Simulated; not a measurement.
Ga XXVI, 6 electrons, occupied as [He] 2s2 2p2.

All-electron calculation, scalar-relativistic Kohn-Sham, B86b exchange with PBE correlation, spin-polarised, spherical densities, finite nucleus; open shells are filled with parallel spins first; Fermi nuclear charge, rms radius 3.9973 fm. Program: a radial shooting solver on a logarithmic mesh with Libxc functionals.

Energy parts (eV):
part                      energy
total                 -37015.868
kinetic                37846.782
electron-nucleus      -77479.755
Hartree                 3531.052
exchange-correlation    -913.947

Orbitals (lengths in bohr, moments of r in powers of bohr; <r^-3> diverges for s and p1/2):
[
 {"orbital": "1s up", "occ.": "1", "eigenvalue (eV)": "-11823.73", "<r^-3>": "-", "<r^4>": "0.00002543"},
 {"orbital": "1s down", "occ.": "1", "eigenvalue (eV)": "-11809.53", "<r^-3>": "-", "<r^4>": "0.00002530"},
 {"orbital": "2s up", "occ.": "1", "eigenvalue (eV)": "-2590.089", "<r^-3>": "-", "<r^4>": "0.003953"},
 {"orbital": "2s down", "occ.": "1", "eigenvalue (eV)": "-2564.589", "<r^-3>": "-", "<r^4>": "0.004030"},
 {"orbital": "2p up", "occ.": "2", "eigenvalue (eV)": "-2476.806", "<r^-3>": "1049", "<r^4>": "0.002634"},
 {"orbital": "2p down", "occ.": "0", "eigenvalue (eV)": "-2446.450", "<r^-3>": "1042", "<r^4>": "0.002702"},
 {"orbital": "3s up", "occ.": "0", "eigenvalue (eV)": "-1074.861", "<r^-3>": "-", "<r^4>": "0.09891"},
 {"orbital": "3s down", "occ.": "0", "eigenvalue (eV)": "-1068.081", "<r^-3>": "-", "<r^4>": "0.1008"},
 {"orbital": "3p up", "occ.": "0", "eigenvalue (eV)": "-1038.977", "<r^-3>": "284.4", "<r^4>": "0.08713"},
 {"orbital": "3p down", "occ.": "0", "eigenvalue (eV)": "-1031.497", "<r^-3>": "282.7", "<r^4>": "0.08913"},
 {"orbital": "3d up", "occ.": "0", "eigenvalue (eV)": "-1001.735", "<r^-3>": "48.41", "<r^4>": "0.05201"},
 {"orbital": "3d down", "occ.": "0", "eigenvalue (eV)": "-992.4410", "<r^-3>": "47.02", "<r^4>": "0.05384"}
]

The highest occupied level is 2p up at -2476.8 eV. For comparison, the ionisation energy in NIST's Atomic Spectra Database is 2544 eV (semi-empirical). In exact Kohn-Sham theory the highest level is minus the ionisation energy, but local and semilocal functionals leave it too shallow, through self-interaction and a potential that decays too fast; potentials with the right tail come closer. Summed over all electrons, <r^2> = 0.1784 bohr^2, which gives a Langevin (diamagnetic) susceptibility term of -0.141 x 10^-6 cm^3/mol. The density falls to 0.001 e/bohr^3 at r = 0.67 bohr.

Time and hardware: the run behind this took 0.12 s of wall time on one thread (processor not recorded).
